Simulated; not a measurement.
`O[SiH2]OCF` and `NCOCF` differ in one atom or group.

PBE0-D4/def2-TZVP geometries, multiplicity 1. Each molecule was computed in one conformer, which needn't be the lowest.

```tsv
property	`O[SiH2]OCF`
HOMO–LUMO gap (PBE0/def2-TZVPP) / eV	9.20
LUMO energy (PBE/def2-TZVPP) / eV	-0.57
HOMO–LUMO gap (B3LYP/def2-TZVPP) / eV	8.66
HOMO energy (ωB97M-V/def2-TZVPP) / eV	-11.26
LUMO energy (B3LYP/def2-TZVPP) / eV	-0.02
LUMO energy (PBE0/def2-TZVPP) / eV	0.31
```

(1) What does the change do to each property? (Best estimate.)

Results:

(1) The calculation gave: 
```
                             property  `NCOCF`  shift
 HOMO–LUMO gap (PBE0/def2-TZVPP) / eV     8.95  -0.25
    LUMO energy (PBE/def2-TZVPP) / eV     0.36   0.93
HOMO–LUMO gap (B3LYP/def2-TZVPP) / eV     8.32  -0.34
HOMO energy (ωB97M-V/def2-TZVPP) / eV   -10.18   1.08
  LUMO energy (B3LYP/def2-TZVPP) / eV     0.82   0.84
   LUMO energy (PBE0/def2-TZVPP) / eV     1.20   0.89
```

With PBE0 the HOMO rises by 1.14 eV and the LUMO rises by 0.89 eV, so the gap narrows by about 0.25 eV. PBE moves the HOMO by 1.03 eV and ωB97M-V by 1.08 eV.

B3LYP here is the variant with VWN-RPA as its local correlation; programs differ in this.

Positive LUMOs are unbound, so they and the gaps depend on the basis.

Wall-clock times of runs on species here (10 to 11 atoms): PBE0-D4/def2-TZVPP single point (2 runs), 1.7 to 3.9 s each; wB97M-V/def2-TZVPP single point (2 runs), 6 to 15 s each; PBE0-D4/def2-TZVP relaxation (2 runs), 19 s to 2.8 min each. They ran on 4 threads of Arm Neoverse N1 or Intel Xeon at 2.6 GHz. The hosts were shared with other jobs. The program was a development build.
